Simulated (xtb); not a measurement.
xtb input (GFN1-xTB):

```bash
xtb mol.xyz --gfn 1 --sp --chrg -1 --uhf 0
```
mol.xyz:
```
3

In     0.36842641     0.01694694    -0.04125405
F     -1.17184601     1.14857724    -0.90537362
F     -0.83403113    -1.24084394     1.12997899
```

End of the output:

```
         :::::::::::::::::::::::::::::::::::::::::::::::::::::
         ::                     SUMMARY                     ::
         :::::::::::::::::::::::::::::::::::::::::::::::::::::
         :: total energy             -12.142400845899 Eh    ::
         :: gradient norm              0.042101530469 Eh/a0 ::
         :: HOMO-LUMO gap              5.978925800029 eV    ::
         ::.................................................::
         :: SCC energy               -12.143347146579 Eh    ::
         :: -> electrostatic           0.235213067454 Eh    ::
         :: repulsion energy           0.001301618980 Eh    ::
         :: dispersion energy         -0.000355318301 Eh    ::
         :: halogen bond corr.         0.000000000000 Eh    ::
         :: add. restraining           0.000000000000 Eh    ::
         :: total charge              -1.000000000000 e     ::
         :::::::::::::::::::::::::::::::::::::::::::::::::::::

           -------------------------------------------------
          |                Property Printout                |
           -------------------------------------------------

    * Orbital Energies and Occupations

         #    Occupation            Energy/Eh            Energy/eV
      -------------------------------------------------------------
         1        2.0000           -0.5292967             -14.4029
         2        2.0000           -0.5020240             -13.6608
         3        2.0000           -0.4153246             -11.3016
         4        2.0000           -0.2244188              -6.1067
         5        2.0000           -0.2208892              -6.0107
         6        2.0000           -0.2191050              -5.9622
         7        2.0000           -0.2117976              -5.7633
         8        2.0000           -0.2096753              -5.7056
         9        2.0000           -0.1842468              -5.0136 (HOMO)
        10                          0.0354747               0.9653 (LUMO)
        11                          0.0392939               1.0692
        12                          0.0402353               1.0949
        13                          0.0462043               1.2573
        14                          0.0526992               1.4340
        15                          0.0780898               2.1249
        16                          0.2480028               6.7485
        17                          0.2753027               7.4914
      -------------------------------------------------------------
                  HL-Gap            0.2197215 Eh            5.9789 eV
             Fermi-level           -0.0743861 Eh           -2.0241 eV
Note: The following floating-point exceptions are signalling: IEEE_DENORMAL
normal termination of xtb

  Mulliken/CM5 charges         n(s)   n(p)   n(d)
     1In    0.14005  0.18429   1.970  0.756  0.134
     2F    -0.57002 -0.59215   1.826  5.744  0.000
     3F    -0.57002 -0.59215   1.826  5.744  0.000

Wiberg/Mayer (AO) data.
largest (>0.10) Wiberg bond orders for each atom

 ---------------------------------------------------------------------------
     #   Z sym  total        # sym  WBO       # sym  WBO       # sym  WBO
 ---------------------------------------------------------------------------
     1  49 In   1.510 --     3 F    0.755     2 F    0.755
     2   9 F    0.774 --     1 In   0.755
     3   9 F    0.774 --     1 In   0.755
 ---------------------------------------------------------------------------

Topologies differ in total number of bonds
Writing topology from bond orders to xtbtopo.mol

 dipole moment from electron density (au)
     X       Y       Z
   2.4512   0.1127  -0.2745  total (Debye):    6.276

           -------------------------------------------------
          | TOTAL ENERGY              -12.142400845899 Eh   |
          | GRADIENT NORM               0.042101530469 Eh/α |
          | HOMO-LUMO GAP               5.978925800029 eV   |
           -------------------------------------------------

------------------------------------------------------------------------
------------------------------------------------------------------------
 total:
 SCF:
```
